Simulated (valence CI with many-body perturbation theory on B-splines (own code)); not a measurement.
**E1 transitions of Lv¹⁰⁹⁺**

Computed by relativistic CI+MBPT: five valence electrons over a frozen Dirac-Fock core [He], radial functions for each j: 11 s, 11 p, 10 d, 8 f, 5 g, 2 h, with the one-electron correlation potential Σ1, the two-electron term Σ2, the three-electron term Σ3, Breit, model QED; selected CI, second order for the rest, scaled by the run's own slope (own B-spline code, finite nucleus).

No measured spectrum was set against this ion. As an estimate, large intervals hold to a few tenths of a per cent, small ones and those within an open d or f shell to about a per cent. Among the levels kept, up to 5200 cm⁻¹ of a level comes from second order outside the variational space, and about a tenth of that is noise between levels of different J, which matters for small intervals. The start configuration was taken from a lighter ion of the sequence.

Lines 201 to 250 of 600 in falling wavelength, among levels below 40292 eV, chosen from the strongest by gf and those to the six lowest levels. Wavelengths and rates use the calculated energies. Electric multipoles are in the length gauge, E1 and E2 with the static RPA response of the core. Weak lines are less certain than strong ones. Lines between different terms over intervals too small for the method are left out, as are lines whose strength nearly cancels. The highest levels of a list are the least certain.

Levels are named by their leading jj configuration (3d3/2^4 stands for four electrons in 3d with j = 3/2), which in mixed levels can hold well under half, so a name can repeat and another be missing. Letters in brackets count levels of one name in rising energy.

```tsv
λ vac (nm)	Upper	Lower	A (s⁻¹)	log gf	Branch %
0.3432	(2s^2 2p1/2^2 5d3/2) J=3/2	(2s^2 2p1/2^2 4f5/2) J=5/2	1.49e+13	-0.98	2.0
0.3409	(2s^2 2p1/2^2 5d5/2) J=5/2	(2s^2 2p1/2^2 4f7/2) J=7/2	1.03e+13	-0.97	0.5
0.3378	(2s^2 2p1/2 2p3/2 3d3/2) J=5/2 [b]	(2s 2p1/2^2 2p3/2 3s) J=3/2 [b]	2.14e+12	-1.66	0.0
0.3373	(2s^2 2p1/2 2p3/2 3d3/2) J=3/2 [b]	(2s 2p1/2^2 2p3/2 3s) J=3/2 [b]	1.07e+12	-2.14	0.0
0.3329	(2s^2 2p1/2^2 5g7/2) J=7/2	(2s^2 2p1/2^2 4f7/2) J=7/2	2.17e+13	-0.54	3.2
0.3290	(2s^2 2p1/2^2 5g9/2) J=9/2	(2s^2 2p1/2^2 4f7/2) J=7/2	6.21e+14	1.00	96.5
0.3251	(2s^2 2p1/2^2 5f5/2) J=5/2	(2s^2 2p1/2^2 4d5/2) J=5/2	2.59e+13	-0.61	2.3
0.3237	(2s^2 2p1/2 2p3/2 3d3/2) J=5/2 [b]	(2s 2p1/2^2 2p3/2 3s) J=3/2 [a]	1.56e+12	-1.83	0.0
0.3232	(2s^2 2p1/2 2p3/2 3d3/2) J=3/2 [b]	(2s 2p1/2^2 2p3/2 3s) J=3/2 [a]	2.73e+12	-1.77	0.0
0.3213	(2s^2 2p1/2 2p3/2 3d3/2) J=1/2 [b]	(2s 2p1/2^2 2p3/2 3s) J=3/2 [a]	3.98e+12	-1.91	0.0
0.3203	(2s^2 2p1/2^2 5g7/2) J=7/2	(2s^2 2p1/2^2 4f5/2) J=5/2	6.21e+14	0.88	93.2
0.3188	(2s^2 2p1/2^2 5f7/2) J=7/2	(2s^2 2p1/2^2 4d5/2) J=5/2	3.77e+14	0.66	34.1
0.3151	(2s^2 2p1/2^2 5p3/2) J=3/2	(2s^2 2p1/2^2 4d3/2) J=3/2	3.39e+12	-1.70	1.8
0.3121	(2s^2 2p1/2^2 7s) J=1/2	(2s^2 2p1/2^2 5p1/2) J=1/2	1.19e+13	-1.46	2.8
0.3110	(2s 2p1/2^2 2p3/2 3p3/2) J=3/2 [a]	(2s 2p1/2^2 2p3/2 3s) J=3/2 [b]	4.17e+12	-1.62	0.4
0.3089	(2s^2 2p1/2^2 7p1/2) J=1/2	(2s^2 2p1/2^2 5s) J=1/2	3.36e+13	-1.02	9.1
0.3084	(2s^2 2p1/2^2 5d3/2) J=3/2	(2s^2 2p1/2^2 4p3/2) J=3/2	4.05e+13	-0.64	5.3
0.3084	(2s 2p1/2^2 2p3/2 3p3/2) J=5/2 [a]	(2s 2p1/2^2 2p3/2 3s) J=3/2 [b]	1.40e+13	-0.92	1.6
0.3084	(2s 2p1/2^2 2p3/2 3p3/2) J=3/2 [a]	(2s 2p1/2^2 2p3/2 3s) J=1/2	2.76e+12	-1.80	0.3
0.3073	(2s 2p1/2^2 2p3/2 3p3/2) J=1/2 [a]	(2s 2p1/2^2 2p3/2 3s) J=3/2 [b]	2.74e+13	-1.11	1.9
0.3048	(2s 2p1/2^2 2p3/2 3p3/2) J=1/2 [a]	(2s 2p1/2^2 2p3/2 3s) J=1/2	1.81e+13	-1.30	1.2
0.3042	(2s^2 2p1/2 2p3/2 3d3/2) J=3/2 [a]	(2s^2 2p1/2 2p3/2 3p1/2) J=3/2 [b]	1.99e+13	-0.96	0.4
0.3028	(2s^2 2p1/2 2p3/2 3d3/2) J=1/2 [a]	(2s^2 2p1/2 2p3/2 3p1/2) J=3/2 [b]	1.31e+13	-1.44	0.3
0.3025	(2s^2 2p1/2 2p3/2 3d3/2) J=5/2 [b]	(2s^2 2p1/2 2p3/2 3p1/2) J=3/2 [b]	1.01e+14	-0.08	0.7
0.3021	(2s^2 2p1/2 2p3/2 3d3/2) J=3/2 [b]	(2s^2 2p1/2 2p3/2 3p1/2) J=3/2 [b]	8.47e+13	-0.33	0.6
0.3004	(2s^2 2p1/2 2p3/2 3d3/2) J=1/2 [b]	(2s^2 2p1/2 2p3/2 3p1/2) J=3/2 [b]	9.65e+13	-0.58	0.7
0.2993	(2s^2 2p1/2^2 5f5/2) J=5/2	(2s^2 2p1/2^2 4d3/2) J=3/2	3.57e+14	0.46	31.3
0.2990	(2s 2p1/2^2 2p3/2 3p3/2) J=3/2 [a]	(2s 2p1/2^2 2p3/2 3s) J=3/2 [a]	1.68e+14	-0.04	17.8
0.2983	(2s 2p1/2^2 2p3/2 3p3/2) J=5/2 [b]	(2s 2p1/2^2 2p3/2 3s) J=3/2 [b]	1.99e+14	0.20	7.1
0.2973	(2s^2 2p1/2 2p3/2 3p3/2) J=1/2 [a]	(2s^2 2p1/2 2p3/2 3s) J=3/2 [b]	6.05e+13	-0.79	22.1
0.2973	(2s^2 2p1/2 2p3/2 3p3/2) J=3/2 [a]	(2s^2 2p1/2 2p3/2 3s) J=3/2 [b]	1.45e+14	-0.12	52.8
0.2969	(2s^2 2p1/2 2p3/2 3p3/2) J=1/2 [a]	(2s^2 2p1/2 2p3/2 3s) J=1/2	1.37e+14	-0.44	49.9
0.2969	(2s 2p1/2^2 2p3/2 3d3/2) J=5/2 [a]	(2s 2p1/2^2 2p3/2 3p1/2) J=3/2 [a]	8.08e+13	-0.19	5.7
0.2969	(2s^2 2p1/2 2p3/2 3p3/2) J=3/2 [a]	(2s^2 2p1/2 2p3/2 3s) J=1/2	4.12e+13	-0.66	15.0
0.2966	(2s 2p1/2^2 2p3/2 3p3/2) J=5/2 [a]	(2s 2p1/2^2 2p3/2 3s) J=3/2 [a]	8.96e+13	-0.15	10.5
0.2966	(2s^2 2p1/2^2 3d3/2) J=3/2	(2s^2 2p1/2^2 3p1/2) J=1/2	1.73e+14	-0.04	9.7
0.2963	(2s^2 2p1/2 2p3/2 3p3/2) J=5/2 [a]	(2s^2 2p1/2 2p3/2 3s) J=5/2	1.13e+13	-1.05	4.1
0.2962	(2s^2 2p1/2 2p3/2 3p3/2) J=7/2	(2s^2 2p1/2 2p3/2 3s) J=5/2	2.32e+14	0.39	85.2
0.2961	(2s 2p1/2^2 2p3/2 3d3/2) J=3/2 [b]	(2s 2p1/2^2 2p3/2 3p1/2) J=3/2 [b]	7.63e+13	-0.40	2.0
0.2961	(2s 2p1/2^2 2p3/2 3d3/2) J=5/2 [a]	(2s 2p1/2^2 2p3/2 3p1/2) J=5/2	9.28e+13	-0.14	6.6
0.2961	(2s 2p1/2^2 2p3/2 3d3/2) J=3/2 [b]	(2s 2p1/2^2 2p3/2 3p1/2) J=1/2	9.66e+13	-0.29	2.5
0.2960	(2s^2 2p1/2 2p3/2 3p3/2) J=3/2 [a]	(2s^2 2p1/2 2p3/2 3s) J=5/2	3.19e+13	-0.78	11.6
0.2960	(2s 2p1/2^2 2p3/2 3d3/2) J=5/2 [b]	(2s 2p1/2^2 2p3/2 3p1/2) J=3/2 [b]	1.74e+14	0.14	6.2
0.2959	(2s 2p1/2^2 2p3/2 3p3/2) J=7/2	(2s 2p1/2^2 2p3/2 3s) J=5/2	2.33e+14	0.39	91.8
0.2959	(2s^2 2p1/2^2 5d5/2) J=5/2	(2s^2 2p1/2^2 4p3/2) J=3/2	1.96e+14	0.19	9.3
0.2958	(2s^2 2p1/2 2p3/2 3p3/2) J=5/2 [a]	(2s^2 2p1/2 2p3/2 3s) J=3/2 [a]	2.22e+14	0.24	81.0
0.2958	(2s 2p1/2^2 2p3/2 3d3/2) J=3/2 [a]	(2s 2p1/2^2 2p3/2 3p1/2) J=3/2 [a]	1.39e+14	-0.14	5.6
0.2957	(2s 2p1/2^2 2p3/2 3p3/2) J=3/2 [b]	(2s 2p1/2^2 2p3/2 3s) J=3/2 [b]	1.03e+14	-0.27	3.9
0.2956	(2s^2 2p1/2 2p3/2 3p3/2) J=1/2 [a]	(2s^2 2p1/2 2p3/2 3s) J=3/2 [a]	3.37e+13	-1.05	12.3
0.2956	(2s 2p1/2^2 2p3/2 3d3/2) J=7/2	(2s 2p1/2^2 2p3/2 3p1/2) J=5/2	1.74e+14	0.26	20.1
```

Q: How does gf follow from A for the line at 0.3188 nm?

A: gf = 1.4992 × (2J+1)_upper × A / σ², with σ = 31371167 cm⁻¹ and 2J+1 = 8: gf = 4.60.

The calculation behind this needed 72 s (wall time) on one thread of Arm Neoverse V1. The host was shared with other jobs.
